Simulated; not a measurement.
Consider the redistribution: `C#C[SiH](OC)OC` + `C#[C][AlH][CH3]` → `CO[SiH2]OC` + `C#[C][Al]([CH3])[C]#C`.

Computed with an electronic-structure code on PBE0-D4/def2-TZVP structures; ΔE is electronic, products minus reactants. CCSD(T)/CBS adds triple-zeta CCSD(T) − MP2 to the extrapolated MP2 energy (def2 sets, frozen cores). This one scheme is used for every species. One conformer a species, not always the lowest.

```tsv
species	HF/CBS(def2) energy (Eh)
`C#C[SiH](OC)OC`	-594.98554
`C#[C][AlH][CH3]`	-358.45105
`CO[SiH2]OC`	-519.26039
`C#[C][Al]([CH3])[C]#C`	-434.18570
```

Q: Work out ΔE.

A: ΔE = (-519.26039) + (-434.18570) − (-594.98554) − (-358.45105) = -0.00950 Eh = -24.9 kJ/mol. CCSD(T)/CBS gives -23.3 kJ/mol.

Largest T1 diagnostic among the species: 0.013.

The D4 term adds +4.2 kJ/mol with B3LYP and +2.4 kJ/mol with PBE0; it sums over pairs of atoms, weighted by their polarisabilities, and B3LYP, whose exchange is more repulsive, gets the larger term.

B3LYP here is the variant with VWN-RPA as its local correlation; programs differ in this.

Wall-clock times of runs on species here: PBE0-D4/def2-TZVP vibrational analysis (3 runs), 1.9 to 3.4 min each. They ran on 2 to 4 threads of various AMD EPYC, Arm Neoverse and Intel Xeon processors. Shared hosts; development build.
